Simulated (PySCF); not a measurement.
Structure problem from calculated spectra and properties.

Elements present: B, C, F and H. Monoisotopic mass: 102.0452 u.

| Property | Result |
| --- | --- |
| Polarisability | 60.9 au [CAM-B3LYP/def2-SVPD] |
| Triplet | lowest triplet excitation (Tamm–Dancoff): 5.39 eV [TDA CAM-B3LYP/def2-SVPD] |
| UV, first state | lowest singlet excitation: 6.47 eV (192 nm, f = 0.000) [TDDFT CAM-B3LYP/def2-SVPD] |
| 1H NMR | chemical shifts (computed TMS as zero) by class: 2.24 (2 H), 1.97 (3 H) ppm [GIAO KT3/pcSseg-2] |
| Rotational structure | rotational constants A, B, C: 7.578, 1.107, 0.977 GHz [PBE0-D3(BJ)/def2-SVP] |
| 13C NMR | chemical shifts (computed TMS as zero) by class: 74.2 (1 C), 69.2 (1 C), 6.1 (1 C), 6.0 (1 C) ppm [GIAO KT3/pcSseg-2] |
| Couplings | largest of the computed one-bond spin–spin couplings (means over like bonds): 13C–13C +205.6, 13C–1H +137.6 (×3), 19F–11B -134.4 (×2), 13C–1H +127.2 (×2), 13C–11B +82.4, 13C–13C +80.1, 13C–13C +78.5 Hz [B3LYP/pcJ-1, spin–dipole term left out for some pairs] |

Electronic properties: PySCF, gas phase, density fitting. Levels stand in brackets. One conformer (not necessarily the lowest) at the PBE0-D3(BJ)/def2-SVP geometry, without solvent, vibrations or thermal averaging. NMR classes are plain means over equivalent atoms (diastereotopic ones count apart unless rotation or inversion swaps them), as if these changed places fast.

Q: Which formula fits the mass and the elements?

A: C4H5BF2 (calculated 102.0452). No other formula that holds each of these elements comes within 0.0003 u with a fitting electron parity and a possible valence count.

Q: Propose a structure and show how it fits.

A: Numbering: `[CH3:1][C:2]#[C:3][CH2:4][B:5]([F:6])[F:7]`. 4 carbons fall into 4 classes; from least to most shielded: alkyne carbon [C2] (74.2 ppm), alkyne carbon [C3] (69.2 ppm), sp3 carbon bound to boron [C4] (6.1 ppm), propargylic carbon [C1] (6.0 ppm). Hydrogen classes from least to most shielded: 2 H on an sp3 carbon bound to boron, C4 (2.24 ppm), 3 H on a propargylic carbon, C1 (1.97 ppm). The couplings run between: +205.6 Hz, alkyne carbon [C2] and alkyne carbon [C3]; +137.6 Hz, propargylic carbon [C1] and its hydrogen (with 2 like pairs); -134.4 Hz, boron-bound fluorine [F6] and three-coordinate boron [B5] (with 1 like pair); +127.2 Hz, sp3 carbon bound to boron [C4] and its hydrogen (with 1 like pair); +82.4 Hz, sp3 carbon bound to boron [C4] and three-coordinate boron [B5]; +80.1 Hz, alkyne carbon [C3] and sp3 carbon bound to boron [C4]; +78.5 Hz, propargylic carbon [C1] and alkyne carbon [C2]. By its constants the optimised geometry is an asymmetric top. Structure: `CC#CCB(F)F`. Computed isomers that give other values at the same levels: `C=C/C=C\B(F)F` (lowest singlet excitation: 5.24 eV (237 nm, f = 0.645)). The assignments are read from this structure; whether some other isomer fits the data as well wasn't checked.

The values belong to the conformer `[CH3:1][C:2]#[C:3][CH2:4][B:5]([F:6])[F:7]`: C3–C4–B5–F6 180°.

Wall times with 12 atoms in the input: PBE0-D3(BJ)/def2-SVP geometry optimisation, 44 s; B3LYP/pcJ-1 indirect spin-spin coupling, 45 s; KT3/pcSseg-2 NMR shielding, 53 s; TDDFT CAM-B3LYP/def2-SVPD (2 runs), 44 to 66 s each. They ran on one thread of Arm Neoverse V2 (where recorded). The times give a sense of scale, and aren't a controlled comparison. Some hosts were shared, so the times are rough.
